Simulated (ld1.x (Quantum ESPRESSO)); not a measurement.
## Transferability test, TM potential for La

ld1.x (Quantum ESPRESSO) 7.5 input, shortened:

```
&input
   title='La', zed=57., rel=1, dft='PZ', iswitch=3,
   config='[Xe] 4f0 5d1 6s1 6p0'
 /
 &inputp
   pseudotype=2, tm=.true., lloc=0,
   nlcc=.false.
 /
4
5P  2  1   6.00   0.00  2.85  2.85  0.0
5D  3  2   1.00   0.00  2.45  2.45  0.0
4F  4  3   0.00   0.00  0.80  0.80  0.0
5S  1  0   2.00   0.00  2.25  2.25  0.0
 &test
   configts(1)='4f0 5s2 5p6 5d1 6s1 6p0'
 /
```

Occupied shells without a wave of their own: 6s. They enter only through the test configuration that unscreens the potential.

Energies are relative to the spin-unpolarised reference configuration 4f0 5s2 5p6 5d1 6s1 6p0; without spin polarisation the order of configurations can differ from experiment. Spin-polarised rows fill each open shell by Hund’s rule, majority spin first. Not all tests gave a result: 1 of 9 tests not solved or not reliable.

```csv
valence configuration,charge,ΔE all-electron (eV),error AE − PS (meV)
4f0 5s2 5p6 5d1 6s2 6p0,0,-6.163,+515
4f0 5s2 5p6 5d1 6s0 6p0,+2,11.152,-909
4f0 5s2 5p6 5d0 6s0 6p0,+3,30.253,-1277
4f0 5s2 5p6 5d2 6s1 6p0,0,-5.335,+8.8
4f0 5s2 5p6 5d1 6s1.5 6p0,+0.5,-3.681,+295
4f0 5s2 5p6 5d0 6s2 6p0,+1,0.363,+778
4f0 5s2 5p6 5d1 6s1 6p0 (spin-polarised),+1,-0.426,+13
4f0 5s2 5p6 5d1 6s2 6p0 (spin-polarised),0,-6.260,+515
```

The 6s level has no wave, so the channel is fitted at the deeper level alone: the likely source of the large errors.

The potential misses its own reference levels by up to 0.7 eV.

The run behind this took 2.1 s of wall time on one thread (processor not recorded).
